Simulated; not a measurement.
The numbers below are computed, except where a source is named.
Species: the einsteinium ion Es5+. Configuration: [Rn] 5f8 (the NIST ground configuration). Code: a radial shooting solver on a logarithmic mesh with Libxc functionals. Model: scalar-relativistic Kohn-Sham, PBEsol, spin-polarised, spherical densities, finite nucleus; open shells are filled with parallel spins first (spin-orbit coupling, left out, can overturn this in heavy ions); Fermi nuclear charge, rms radius 5.85 fm (estimated from 0.836 A^(1/3) + 0.57 fm).

Normalised radial functions P(r) = r R(r), r in bohr:

```
   r/bohr * 6s up, o 6p up (the largest magnitude, 1.09, reaches the edge; | marks zero, & curves that meet)
  0.00168                             o  *
 0.002259                             o  *
 0.003061                             o   *
 0.004115                             |o  *
 0.005577                             |o  *
 0.007499                             | o*
  0.01016                             | &
  0.01366                             *  o
  0.01852                          *  |   o
   0.0249                        *    |    o
  0.03347                       *     |   o
  0.04536                          *  | o
  0.06099                           o | *
  0.08266                       o     |      *
   0.1111                       o     |      *
   0.1506                            *o
   0.2025                   *         |      o
   0.2744                      *      |       o
    0.369                          o  |       *
   0.5001                o            |              *
   0.6723                     o       *
   0.9112       *                     |          o
    1.225  *                          |                       o
    1.647            *                |                     o
    2.232                       *     |          o
    3.001                            *|  o
    4.067                             &
    5.468                             &
```

6s up: eigenvalue -120.68 eV, 5 radial nodes at r = 0.0134, 0.0561, 0.145, 0.316, 0.673 bohr, <r> = 1.22 bohr, 90 % of the charge inside 1.73 bohr. 6p up: eigenvalue -82.834 eV, 4 radial nodes at r = 0.0539, 0.153, 0.347, 0.768 bohr, <r> = 1.48 bohr, 90 % of the charge inside 2.10 bohr.

The calculation behind this took 0.33 s of wall time on one thread (processor not recorded).
